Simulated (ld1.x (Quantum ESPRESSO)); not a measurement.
Logarithmic derivatives: hydrogen, RRKJ

ld1.x (Quantum ESPRESSO) 7.5 input, shortened:

```
&input
   title='H', zed=1., rel=1, dft='PBESOL', iswitch=3,
   config='1s1 2p-2'
 /
 &inputp
   pseudotype=2, tm=.false., rho0=0.01, lloc=1,
   nlcc=.false.
 /
2
1S  1  0   1.00   0.00  1.05  1.05  0.0
2P  2  1  -2.00   0.05  0.90  0.90  0.0
 &test
   configts(1)='1s1'
 /
```

The phase is arctan(r·u′/u) with u = r·R(r), unwrapped; energies in Ry, scanned from -2 to 5 Ry. A pole is an energy at which the radial function vanishes at the test radius. The pseudo phase is shifted by a multiple of π to meet the all-electron one at the reference energy, and phase errors are pseudo minus all-electron; the curves can meet again beyond the range given. Levels narrower than the energy grid can be missing from the lists of poles.

```csv
channel,radius (bohr),reference energy (Ry),"poles, all-electron","poles, pseudo",unbroken range about the reference energy with phases within 0.05 rad,phase error 1 Ry above the reference energy (rad)
s,1.16,-0.47,3.59,3.75,the whole range,+0.003
p,1.16,0.05,none,none,the whole range,+0.000
```

Phases in the p channel:

| E (Ry) | all-electron | pseudo |
| --- | --- | --- |
| -2.00 | 1.131 | 1.131 |
| -1.52 | 1.106 | 1.106 |
| -1.04 | 1.077 | 1.077 |
| -0.56 | 1.044 | 1.044 |
| -0.08 | 1.004 | 1.004 |
| 0.40 | 0.957 | 0.957 |
| 0.88 | 0.899 | 0.899 |
| 1.36 | 0.828 | 0.828 |
| 1.84 | 0.739 | 0.739 |
| 2.32 | 0.625 | 0.625 |
| 2.80 | 0.478 | 0.478 |
| 3.28 | 0.293 | 0.293 |
| 3.76 | 0.069 | 0.070 |
| 4.24 | -0.180 | -0.180 |
| 4.72 | -0.428 | -0.428 |

The calculation behind this took 0.23 s (wall time) on one thread (processor not recorded).
